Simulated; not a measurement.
The gradient vanishes at this geometry of SnH2(SiH3)2 (point group Cs).

```xyz
11

Sn    -0.7564     0.0000    -0.6847
Si    -1.1346     0.0000     1.8688
H     -2.5952     0.0000     2.1939
H     -0.5082    -1.2143     2.4788
H     -0.5082     1.2143     2.4788
Si     1.7569     0.0000    -1.3050
H      2.5967     0.0000    -0.0665
H      2.0978    -1.2159    -2.1071
H      2.0978     1.2159    -2.1071
H     -1.5232     1.3826    -1.3748
H     -1.5232    -1.3826    -1.3748
```
Charge 0, spin multiplicity 1.

### Question
Minimum or saddle, according to PBE/def2-TZVP with def2 ECPs, restricted?

### Answer
First-order saddle, 66i cm⁻¹. Vibrational wavenumbers (cm⁻¹): 66i, 67, 68, 249, 280, 301, 375, 407, 488, 488, 550, 565, 690, 811, 839, 906, 907, 908, 910, 1841, 1849, 2149, 2152, 2168, 2169, 2169, 2171. The lowest imaginary mode moves mainly H8, H9, H7. Stepping along it and relaxing lowers the energy by 0.45 kcal/mol: the bonds are kept, in a shape that is tetrahedral (that point against this one: another conformation, H–Si–Sn–Si torsions 58/59/60/61/178/180° against 0/60/120/180°), and the point group is then C2v (minimum).
